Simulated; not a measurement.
Reaction (formal loss of a carbene): `N[SiH2][CH2][GeH2][NH2]` → `[CH2]` (triplet) + `N[SiH2][GeH2][NH2]`

Gas-phase electronic energies from the program, PBE0-D4/def2-TZVP geometries. CCSD(T)/CBS adds triple-zeta CCSD(T) − MP2 to the extrapolated MP2 energy (def2 sets, frozen cores). This one scheme is used for every species. Functionals use def2-TZVPP. B3LYP here is the variant with VWN-RPA as its local correlation; programs differ in this. Triplets are unrestricted, without spin–orbit coupling. For Ge outer-core shells are correlated without core-valence functions, which leaves a few kJ/mol of doubt a bond. Scalar relativity is left out up to krypton. One conformer a species, not always the lowest.

`N[SiH2][CH2][GeH2][NH2]`:

Z-matrix (Å, degrees):
```
Si
C 1 1.861
N 1 1.734 2 109.0
H 1 1.488 2 111.2 3 116.5
H 1 1.496 2 109.2 3 -125.3
Ge 2 1.954 1 113.9 3 -53.4
H 2 1.094 1 110.0 3 67.6
H 2 1.095 1 108.8 3 -175.3
H 3 1.010 1 117.7 2 -58.8
H 3 1.009 1 117.5 2 166.7
N 6 1.843 2 106.5 1 65.0
H 6 1.551 2 108.9 1 -58.9
H 6 1.542 2 111.8 1 -178.7
H 11 1.014 6 110.8 2 -62.5
H 11 1.011 6 114.1 2 173.9
```

`[CH2]` (triplet):

Z-matrix (Å, degrees):
```
C
H 1 1.079
H 1 1.079 2 134.9
```

`N[SiH2][GeH2][NH2]`:

Z-matrix (Å, degrees):
```
Si
Ge 1 2.391
N 1 1.729 2 107.0
H 1 1.489 2 110.2 3 115.6
H 1 1.498 2 110.6 3 -126.6
N 2 1.855 1 113.2 3 -60.6
H 2 1.544 1 110.1 3 57.9
H 2 1.541 1 112.1 3 179.2
H 3 1.008 1 119.2 2 162.9
H 3 1.008 1 119.0 2 -57.4
H 6 1.012 2 112.1 1 -70.2
H 6 1.013 2 112.1 1 50.4
```

Task: Is it downhill or uphill in electronic energy at CCSD(T)/CBS, and by how much? (Best estimate.)

Result: The calculation gave: Uphill: ΔE = +480.9 kJ/mol.

Task: What do these levels give: PBE-D4, r2SCAN-D4, PBE0-D4, ωB97X-V, r2SCAN, PBE0, B3LYP, MP2/def2-TZVPP, CCSD/def2-TZVPP, HF/def2-QZVPP, SCS-MP2/def2-QZVPP, MP2/CBS(def2)? (Estimate.)

Result: Computed: PBE-D4 472.3, r2SCAN-D4 451.7, PBE0-D4 468.5, ωB97X-V 486.7, r2SCAN 448.9, PBE0 459.5, B3LYP 449.1, MP2/def2-TZVPP 490.6, CCSD/def2-TZVPP 458.7, HF/def2-QZVPP 326.8, SCS-MP2/def2-QZVPP 494.0, MP2/CBS(def2) 500.7 kJ/mol.

Largest T1 diagnostic among the species: 0.011.

In def2-TZVPP, CCSD(T) changes the Hartree–Fock value by +143.7 kJ/mol (the triples alone add +12.2 kJ/mol) and MP2 changes it by +163.4 kJ/mol. The D4 term adds +16.8 kJ/mol with B3LYP and +9.1 kJ/mol with PBE0; it sums over pairs of atoms, weighted by their polarisabilities, and B3LYP, whose exchange is more repulsive, gets the larger term.

Wall times of runs on species here (3 to 15 atoms): PBE0-D4/def2-TZVP vibrational analysis, 1.9 s on 2 threads; PBE0-D4/def2-TZVPP single point (3 runs), 0.5 to 5.5 s each on 2 to 4 threads, plus one NVIDIA H100 GPU for one of the runs; r2SCAN-D4/def2-TZVPP single point (3 runs), 0.91 to 6 s each on 2 to 4 threads, plus one NVIDIA H100 GPU for one of the runs; CCSD(T)/def2-QZVPP single point, 5.5 s on 2 threads; CCSD(T)/def2-TZVPP single point (3 runs), 1 s to 3.2 min each on 2 to 4 threads, plus one NVIDIA H100 GPU for one of the runs; PBE0-D4/def2-TZVP relaxation (3 runs), 2.4 to 56 s each on 2 to 4 threads, plus one NVIDIA H100 GPU for one of the runs. They ran on AMD EPYC 7R13 or Arm Neoverse V2. The hosts and some GPUs were shared, and the program was a development build.
